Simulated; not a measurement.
Consider the substitution at a C–Si bond: `C[SiH](Cl)S[SiH2]Cl` + `[CH3][Ge]([OH])([OH])[Cl]` → `C[O][Ge]([CH3])([OH])[Cl]` + `Cl[SiH2]S[SiH2]Cl`.

Computed with an electronic-structure code on PBE0-D4/def2-TZVP structures; ΔE is electronic, products minus reactants. CCSD(T)/CBS adds triple-zeta CCSD(T) − MP2 to the extrapolated MP2 energy (def2 sets, frozen cores). DFT in def2-TZVPP. B3LYP here is the variant with VWN-RPA as its local correlation; programs differ in this. For Ge outer-core shells are correlated without core-valence functions, which leaves a few kJ/mol of doubt a bond. Scalar relativity is left out up to krypton. One conformer a species, not always the lowest.

Q: Is it downhill or uphill in electronic energy at CCSD(T)/CBS, and by how much? (Best estimate.)

A: The calculation gave: Uphill: ΔE = +1.14 eV.

Q: What do these levels give: PBE-D4, r2SCAN-D4, B3LYP-D4, B2PLYP, PBE, r2SCAN, B3LYP, SCS-MP2/def2-TZVPP, MP2/def2-QZVPP, SCS-MP2/def2-QZVPP, HF/CBS(def2), MP2/CBS(def2)? (Estimate.)

A: Computed: PBE-D4 1.11, r2SCAN-D4 1.15, B3LYP-D4 1.07, B2PLYP 1.09, PBE 1.10, r2SCAN 1.14, B3LYP 1.05, SCS-MP2/def2-TZVPP 1.09, MP2/def2-QZVPP 1.20, SCS-MP2/def2-QZVPP 1.12, HF/CBS(def2) 0.98, MP2/CBS(def2) 1.22 eV.

Largest T1 diagnostic among the species: 0.011.

In def2-TZVPP, CCSD(T) changes the Hartree–Fock value by +0.11 eV (the triples alone add +0.01 eV) and MP2 changes it by +0.20 eV.

Wall-clock times of runs on species here (9 to 13 atoms): PBE-D4/def2-TZVPP single point (4 runs), 2.4 to 5 s each on 2 to 4 threads, plus one NVIDIA H100 GPU for 2 of the runs; PBE0-D4/def2-TZVP vibrational analysis, 3.1 min on 4 threads. The processor was AMD EPYC 7R13 (where recorded). Some hosts and some GPUs were shared, so the times are rough. The program was a development build.
